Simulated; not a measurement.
The numbers below are computed, except where a source is named.
Exchange energies: the exact (Fock) value of the Kohn-Sham orbitals and density-functional approximations, as 100 (|E| - |E exact|)/|E exact|, negative where the magnitude is too small. Species: Bk79+ [Ar]; Re [Xe] 4f14 5d5 6s2; B4+ 1s1; Cu [Ar] 3d10 4s1; Am+ [Rn] 5f7 7s1. Code: a radial shooting solver on a logarithmic mesh with Libxc functionals. Model: non-relativistic Kohn-Sham, r2SCAN, spin-polarised, spherical densities, point nucleus; meta-GGA in the generalised Kohn-Sham scheme. Every spin shell is full or empty, so the densities are truly spherical. Functionals are evaluated on that one density, not self-consistently.

| functional | Bk79+ | Re | B4+ | Cu | Am+ |
|---|---|---|---|---|---|
| exact (hartree) | -214.976 | -310.007 | -1.56052 | -65.6179 | -454.752 |
| LDA | -6.29 | -3.83 | -14.21 | -5.65 | -3.53 |
| B88 | +0.24 | +0.17 | -0.84 | +0.52 | +0.05 |
| PBEsol | -2.72 | -1.75 | -6.31 | -2.30 | -1.68 |
| RPBE | +0.06 | -0.12 | -0.37 | +0.34 | -0.24 |
| AM05 | -5.57 | -3.62 | -11.00 | -5.11 | -3.36 |
| SOGGA | -2.76 | -1.76 | -6.53 | -2.32 | -1.69 |
| G96 | +0.52 | +0.55 | -0.38 | +0.73 | +0.47 |
| APBE | +0.60 | +0.36 | -0.52 | +0.95 | +0.21 |
| TASK | -2.62 | -1.82 | +0.02 | -2.42 | -1.71 |

Cost: 5 timed runs behind this needed 0.04 to 0.26 s of wall time each (median 0.17 s), on one thread (processor not recorded).
